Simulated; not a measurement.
Gas-phase electronic energies from the program, PBE0-D4/def2-TZVP geometries. CBS: MP2 limit from def2 TZ/QZ plus the TZ coupled-cluster correction, frozen cores. Functionals use def2-TZVPP. B3LYP here is the variant with VWN-RPA as its local correlation; programs differ in this. One conformer a species, not always the lowest.

Reaction (ligand exchange at a B–O bond): `BOC(O)O` + `C=CCN` → `BNCC=C` + `OC(O)O`

`BOC(O)O`:

Cartesian coordinates in Å:
```
B 0.254 0.141 1.689
O 0.253 0.576 0.415
C -0.169 -0.269 -0.649
O 0.896 -0.822 -1.292
O -0.880 0.511 -1.542
H 0.671 0.894 2.517
H -0.169 -0.952 1.953
H -0.760 -1.092 -0.231
H 1.314 -0.126 -1.814
H -1.410 1.140 -1.045
```

`C=CCN`:

Cartesian coordinates in Å:
```
C 0.689 -1.463 0.921
C 0.335 -0.721 -0.116
C 0.071 0.747 -0.069
N -1.261 1.053 -0.580
H 0.887 -2.524 0.820
H 0.795 -1.034 1.912
H 0.234 -1.189 -1.095
H 0.876 1.261 -0.623
H 0.133 1.091 0.968
H -1.405 2.055 -0.604
H -1.353 0.724 -1.534
```

`BNCC=C`:

```xyz
13

B    -1.832    0.495    1.469
N    -0.613   -0.014    1.054
C    -0.273   -0.492   -0.271
C     0.830    0.306   -0.890
C     1.983   -0.206   -1.296
H    -1.948    0.864    2.601
H    -2.734    0.548    0.682
H     0.160   -0.050    1.701
H    -1.178   -0.419   -0.881
H     0.015   -1.549   -0.238
H     0.643    1.374   -0.985
H     2.192   -1.267   -1.203
H     2.755    0.410   -1.742
```

`OC(O)O`:

Cartesian coordinates in Å:
```
O 1.358 -0.089 0.306
C 0.126 0.031 -0.292
O -0.361 1.311 -0.091
O -0.832 -0.841 0.243
H 1.268 0.252 1.205
H 0.292 -0.183 -1.357
H -1.322 1.261 -0.109
H -0.529 -1.742 0.095
```

| level | ΔE (kJ/mol) |
| --- | --- |
| PBE0-D4 | -29.7 |
| B3LYP | -24.9 |
| MP2/def2-TZVPP | -26.9 |
| CCSD(T)/def2-TZVPP | -24.8 |

(1) What does CCSD(T)/CBS give? (An estimate is asked.)

Largest T1 diagnostic among the species: 0.013.

Results:

(1) Computed: -25.5 kJ/mol. The listed levels differ from it by -4.2, 0.6, -1.4, 0.7 kJ/mol.

In def2-TZVPP, CCSD(T) changes the Hartree–Fock value by −8.8 kJ/mol (the triples alone add −0.9 kJ/mol) and MP2 changes it by −10.9 kJ/mol.

CCSD(T)/CBS has its own doubt, a few kJ/mol and more with outer-core shells, so smaller differences from it don't rank the levels.

Wall-clock times of runs on species here (8 to 13 atoms): PBE0-D4/def2-TZVPP single point (4 runs), 1.2 to 2.7 s each; PBE0-D4/def2-TZVP relaxation (4 runs), 12 to 20 s each; CCSD(T)/def2-TZVPP single point (4 runs), 29 s to 2.8 min each; PBE0-D4/def2-TZVP vibrational analysis (3 runs), 61 s to 2.8 min each. They ran on 2 to 4 threads of various Arm Neoverse and Intel Xeon processors (where recorded). Some hosts were shared with other jobs. The program was a development build.
